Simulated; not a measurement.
Consider the formal hydrolysis of the Al–Si bond: `CS[SiH2][AlH][NH2]` + H₂O → `[NH2][AlH][OH]` + `CS[SiH3]`.

Computed with an electronic-structure code on PBE0-D4/def2-TZVP structures; ΔE is electronic, products minus reactants. CBS: MP2 limit from def2 TZ/QZ plus the TZ coupled-cluster correction, frozen cores. This one scheme is used for every species. DFT in def2-TZVPP. Each species was taken in one conformer, which may not be the lowest.

```
         level  ΔE (kcal/mol)
    r2SCANh-D4          -31.2
  CAM-B3LYP-D4          -33.6
       ωB97X-V          -31.6
       ωB97M-V          -32.7
           PBE          -27.2
 HF/def2-QZVPP          -37.9
MP2/def2-QZVPP          -33.3
 MP2/CBS(def2)          -33.0
```

Question: What does CCSD(T)/CBS give? (Estimate.)

Answer: The calculation gave: -30.9 kcal/mol. The listed levels differ from it by -0.3, -2.7, -0.7, -1.8, 3.7, -7.0, -2.4, -2.1 kcal/mol.

Largest T1 diagnostic among the species: 0.012.

From BLYP to BHLYP (50 % exact exchange), in def2-TZVPP and without D4, ΔE moves by −2.4 kcal/mol. The D4 term adds +2.2 kcal/mol with B3LYP and +1.4 kcal/mol with PBE0; it sums over pairs of atoms, weighted by their polarisabilities, and B3LYP, whose exchange is more repulsive, gets the larger term. Leaving LDA and LC-ωPBE aside and taking each functional with its dispersion term where it has one, the values, not all of them listed here, spread over 8.1 kcal/mol, from B2PLYP to PBE-D4.

B3LYP here is the variant with VWN-RPA as its local correlation; programs differ in this.

CCSD(T)/CBS has its own doubt, a few kJ/mol and more with outer-core shells, so smaller differences from it don't rank the levels.

Wall times of runs on species here (3 to 13 atoms): PBE0-D4/def2-TZVPP single point (4 runs), 0.2 to 5.5 s each; B3LYP-D4/def2-TZVPP single point (4 runs), 0.25 to 8.5 s each; wB97M-V/def2-TZVPP single point (4 runs), 0.55 to 20 s each; PBE0-D4/def2-TZVP vibrational analysis (4 runs), 0.8 s to 3 min each. They ran on 2 to 4 threads of Arm Neoverse V2 (where recorded). Some hosts were shared with other jobs. The program was a development build.
